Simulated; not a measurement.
The same atomization along the group B, Al, Ga, In.

Computed with an electronic-structure code on PBE0-D4/def2-TZVP structures; ΔE is electronic, products minus reactants. CCSD(T)/CBS is the MP2 limit (def2-TZVPP, def2-QZVPP) plus CCSD(T) − MP2 in def2-TZVPP, frozen cores. This one scheme is used for every species, atoms too. No spin–orbit coupling; open shells (•) take unrestricted orbitals. Spin–orbit coupling would lower the free atoms: a little for Al, B, C, F; clearly for Ga; strongly for In. def2 core potentials past Kr. Bonds to Ga, In are less sure, by a few kJ/mol each and by 10 to 20 or more in all where they break to atoms, as the def2 sets lack core-valence functions. Scalar relativity is left out up to krypton. Each species was taken in one conformer, which may not be the lowest.

(1) Order these by ΔE at CCSD(T)/CBS, lowest first. (Best estimate.)
A. `C=[CH][In]([F])[F]` → In• + 2 C• + 2 F• + 3 H•
B. `C=CB(F)F` → B• + 2 C• + 2 F• + 3 H•
C. `C=[CH][Ga]([F])[F]` → Ga• + 2 C• + 2 F• + 3 H•
D. `C=[CH][Al]([F])[F]` → Al• + 2 C• + 2 F• + 3 H•

Largest T1 diagnostic: 0.018, for Al•.

Results:

(1) A (+2976.1 kJ/mol), C (+3135.7 kJ/mol), D (+3398.4 kJ/mol), B (+3609.4 kJ/mol).

For atomizations the MP2-based limit and the directly extrapolated one differ by several kJ/mol either way, and by 10 to 25 for some Ge, Se and Sn compounds, so smaller differences from it don't rank the levels.

Wall times of runs on species here (8 atoms): PBE0-D4/def2-TZVPP single point (4 runs), 1.3 to 3 s each; MP2/def2-QZVPP single point (4 runs), 9.5 to 20 s each; CCSD(T)/def2-TZVPP single point (4 runs), 30 to 84 s each; PBE0-D4/def2-TZVP vibrational analysis (4 runs), 58 s to 2.3 min each. They ran on 2 to 4 threads of Intel Xeon 6975P-C (where recorded). Some hosts were shared, so the times are rough. The program was a development build.
